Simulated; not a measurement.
Mulliken charges of CH6GaInO (`[CH3][GaH][O][InH2]`) from PBE/def2-TZVPP (PBE0-D4/def2-TZVP geometry).

```csv
atom,x (Å),y (Å),z (Å),charge (e)
C1,-0.203,1.753,0.113,-0.382
Ga2,-0.759,0.160,1.125,0.293
O3,-0.169,-1.441,0.617,-0.482
In4,0.804,-2.113,-0.973,0.554
H5,0.197,1.488,-0.867,0.098
H6,-1.039,2.444,-0.020,0.102
H7,0.575,2.288,0.665,0.096
H8,-1.680,0.143,2.395,-0.042
H9,0.961,-0.986,-2.260,-0.123
H10,1.314,-3.735,-0.795,-0.115
```

By hand: the dipole of these point charges (1 e Å = 4.8032 D).

Σ q r = (0.152, 0.061, -0.304) e Å, of length 0.345 e Å = 1.66 D.

How does the dipole of the full density compare? (An estimate is asked.)

The calculation gave: (0.139, 0.124, -0.262) e Å, 1.54 D; the point charges give 1.08 times that, at 13° from its direction.

Point charges leave out the atoms' own dipoles, such as those of lone pairs, and Mulliken's split depends on the basis, so the close match here is no proof of good charges.

Wall times of runs on this molecule (10 atoms): PBE0-D4/def2-TZVPP single point, 3.9 s; PBE0-D4/def2-TZVP vibrational analysis, 2.8 min; PBE0-D4/def2-TZVP relaxation, 4.5 min. They ran on 4 threads of Arm Neoverse V1. The hosts were shared, and the program was a development build.
